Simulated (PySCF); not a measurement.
## Gas-phase XPS of CoCp(CS)2, computed

Compound: CoCp(CS)2, C₇H₅CoS₂ (singlet state).
Cartesian coordinates in Å at the PBE0-D3(BJ)/def2-SVP level; atoms count from 1:
```
atom  x, y, z in Å
Co1    0.000   -0.017   -0.661
C2     1.195    0.080    1.033
C3     0.426   -1.122    1.083
C4    -0.939   -0.754    1.059
C5    -1.014    0.680    1.027
C6     0.304    1.194    1.036
H7     2.282    0.136    1.008
H8     0.823   -2.135    1.089
H9    -1.790   -1.433    1.048
H10   -1.931    1.265    0.987
H11    0.589    2.244    0.997
C12    1.198   -0.033   -1.868
S13    2.308   -0.047   -2.951
C14   -1.193   -0.051   -1.874
S15   -2.291   -0.083   -2.969
```

Method: PySCF, delta-SCF UKS SCAN, pcX-2 on the ionised atom (unc-x2c-TZVPall on a metal), pcseg-1 elsewhere, spin-free X2C. Binding energies are ΔSCF values: E(core-ionised, relaxed orbitals) − E(ground state) at a fixed geometry, referred to the vacuum level.

Q: Give the core binding energies atom by atom.

A: 
```json
{"atom(s)": "C2", "environment": "carbon bonded to 2 C, Co and H", "level": "C 1s", "binding energy (eV)": "290.61", "2p1/2 (eV)": "–", "count": "1"}
{"atom(s)": "S13/S15", "environment": "sulfur bonded to C", "level": "S 2p3/2", "binding energy (eV)": "168.74", "2p1/2 (eV)": "169.97", "count": "2"}
{"atom(s)": "S13/S15", "environment": "sulfur bonded to C", "level": "S 1s", "binding energy (eV)": "2476.51", "2p1/2 (eV)": "–", "count": "2"}
```

Q: What is the longest wavelength that can ionise S 2p3/2 of S13/S15 vertically?

A: λ = hc/E = 12398.42 eV Å / 168.74 eV = 73.476 Å.

Q: Which photon energy gives electrons from S 2p3/2 of S13/S15 a kinetic energy of 200 eV, and what is their de Broglie wavelength?

A: hν = 168.74 + 200 = 368.74 eV, recoil neglected; λ = 12.264 Å/√(E/eV) = 0.87 Å.

Topologically equivalent atoms share the value of their first member; where this conformer doesn't relate them by symmetry, their own values could differ. The list is incomplete; no value stands for C 1s of C3, C4, C5, C6, C12, C14 (hole states with ⟨S²⟩ of 1 or more are left out). The 2p values add to the ΔSCF energy of one spin-free hole a correction within the shell (spin–orbit coupling, ligand field). 2p1/2 minus 2p3/2 (ligand field included): S 1.23 eV. No level of cobalt is listed. Isolated species at its PBE0-D3(BJ)/def2-SVP geometry, gas phase. Metal 2p energies of this one-determinant scheme are less reliable than its 1s energies.

A run of the PySCF calculation behind this (15 atoms in its input) took 72 s on 2 threads of Intel Xeon 6975P-C, with a peak memory of 1.1 GiB. The host was shared, so the time is rough.
